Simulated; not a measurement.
Program: an electronic-structure code. Geometries: PBE0-D4/def2-TZVP. ΔE: electronic, gas phase. CBS: MP2 limit from def2 TZ/QZ plus the TZ coupled-cluster correction, frozen cores. This one scheme is used for every species. Functionals use def2-TZVPP. B3LYP here is the variant with VWN-RPA as its local correlation; programs differ in this. For Ge outer-core shells are correlated without core-valence functions, which leaves a few kJ/mol of doubt a bond. Scalar relativity is left out up to krypton. One conformer a species, not always the lowest.

Reaction (substitution at a C–Ge bond): `N[C](=O)[GeH2][Cl]` + H₂S → `NC(=O)S` + `[Cl][GeH3]`

```
             level  ΔE (kJ/mol)  difference from CCSD(T)/CBS
            PBE-D4         16.0                         -3.4
         r2SCAN-D4         12.9                         -6.5
          B3LYP-D4         17.7                         -1.7
           ωB97M-V         17.0                         -2.4
            B2PLYP         16.1                         -3.3
              PBE0         11.9                         -7.5
    MP2/def2-TZVPP         19.3                         -0.1
SCS-MP2/def2-TZVPP         17.9                         -1.5
   CCSD/def2-TZVPP         19.9                          0.5
CCSD(T)/def2-TZVPP         20.5                          1.1
     HF/def2-QZVPP          7.0                        -12.4
    MP2/def2-QZVPP         18.4                         -1.0
SCS-MP2/def2-QZVPP         17.0                         -2.4
      HF/CBS(def2)          6.9                        -12.5
     MP2/CBS(def2)         18.3                         -1.1
    CCSD/CBS(def2)         18.9                         -0.5
       CCSD(T)/CBS         19.4                            0
```

Largest T1 diagnostic among the species: 0.015.

In def2-TZVPP, CCSD(T) changes the Hartree–Fock value by +12.5 kJ/mol (the triples alone add +0.5 kJ/mol) and MP2 changes it by +11.4 kJ/mol. The D4 term adds +3.4 kJ/mol with B3LYP and +2.2 kJ/mol with PBE0; it sums over pairs of atoms, weighted by their polarisabilities, and B3LYP, whose exchange is more repulsive, gets the larger term.

CCSD(T)/CBS has its own doubt, a few kJ/mol and more with outer-core shells, so smaller differences from it don't rank the levels.

Wall times of runs on species here (3 to 9 atoms): PBE-D4/def2-TZVPP single point (4 runs), 0.2 to 2.6 s each on 2 to 4 threads; B3LYP-D4/def2-TZVPP single point (4 runs), 0.25 to 5.5 s each on 2 to 4 threads; r2SCAN-D4/def2-TZVPP single point (4 runs), 0.45 to 5.5 s each on 2 to 4 threads; CCSD(T)/def2-QZVPP single point, 8 s on 2 threads; PBE0-D4/def2-TZVP relaxation (4 runs), 0.6 to 36 s each on 2 to 4 threads; CCSD(T)/def2-TZVPP single point (4 runs), 0.3 s to 3.7 min each on 2 to 4 threads. They ran on Arm Neoverse V1 or Arm Neoverse V2 (where recorded). Some hosts were shared, and the program was a development build.
